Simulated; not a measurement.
`C=[CH][Ga]([F])[F]` + H₂ → `C=[CH][GaH][F]` + H–F at 700 K and 1 bar (hydrogenolysis of a Ga–F bond).

Program: an electronic-structure code. Geometries: PBE0-D4/def2-TZVP. ΔE: electronic, gas phase. CCSD(T)/CBS is the MP2 limit (def2-TZVPP, def2-QZVPP) plus CCSD(T) − MP2 in def2-TZVPP, frozen cores. This one scheme is used for every species. For Ga outer-core shells are correlated without core-valence functions, which leaves a few kJ/mol of doubt a bond. Scalar relativity is left out up to krypton. One conformer a species, not always the lowest.

```
             species  CCSD(T)/CBS energy (Eh)  H − E (kJ/mol)  S (J/(mol·K))
`C=[CH][Ga]([F])[F]`              -2201.50275           188.8          444.7
                  H₂                 -1.17544            46.8          155.3
    `C=[CH][GaH][F]`              -2102.25716           195.1          414.9
                 H–F               -100.39570            45.2          198.5
```

H − E and S are ideal-gas, rigid-rotor, harmonic terms from PBE0-D4/def2-TZVP, for one conformer and one mirror image of each species. For small species the MP2-based limit differs from directly extrapolated CCSD(T) by up to some mEh (0.8 for H₂); such offsets cancel only in part. 1 Eh = 2625.50 kJ/mol, R = 8.31446 J/(mol·K).

Q: By hand: ΔE, ΔH, ΔS and ΔG.

A: ΔE = (-2102.25716) + (-100.39570) − (-2201.50275) − (-1.17544) = 0.02533 Eh = 66.5 kJ/mol. Δ(H − E) = 195.1 + 45.2 − 188.8 − 46.8 = 4.7, so ΔH = 71.2 kJ/mol. ΔS = 414.9 + 198.5 − 444.7 − 155.3 = 13.4 J/(mol·K). ΔG = 71.2 − 700 × (13.4)/1000 = 61.8 kJ/mol.

Q: By hand: the equilibrium constant, and the temperature at which ΔG would vanish if ΔH and ΔS stayed fixed.

A: log₁₀ K = −ΔG/(RT ln 10) = -4.6. ΔG = 0 at ΔH/ΔS = 5313 K, far beyond where these terms or the molecules hold.

The number of gas molecules stays the same, so ΔS is small and ΔH decides. A doubt of 5 kJ/mol in ΔE shifts log₁₀ K by 0.4 here. Other conformers and mirror images would add mixing entropy, several J/(mol·K) or more a flexible species. These are equilibria of isolated gas molecules and say nothing of rates. Largest T1 diagnostic: 0.014 (customary marks: 0.02 for closed shells, 0.045 for open ones).

Wall times of runs on species here (2 to 8 atoms): CCSD(T)/def2-QZVPP single point (2 runs), 0.15 to 0.75 s each on 2 threads; PBE0-D4/def2-TZVPP single point (4 runs), 0.05 to 1.6 s each on 2 to 4 threads; PBE0-D4/def2-TZVP relaxation (4 runs), 0.15 to 14 s each on 2 to 4 threads; MP2/def2-QZVPP single point (2 runs), 9.5 to 11 s each on 4 threads; CCSD(T)/def2-TZVPP single point (4 runs), 0.1 to 53 s each on 2 to 4 threads; PBE0-D4/def2-TZVP vibrational analysis (4 runs), 0.15 to 62 s each on 2 to 4 threads. The processor was Intel Xeon 6975P-C (where recorded). Some hosts were shared, and the program was a development build.
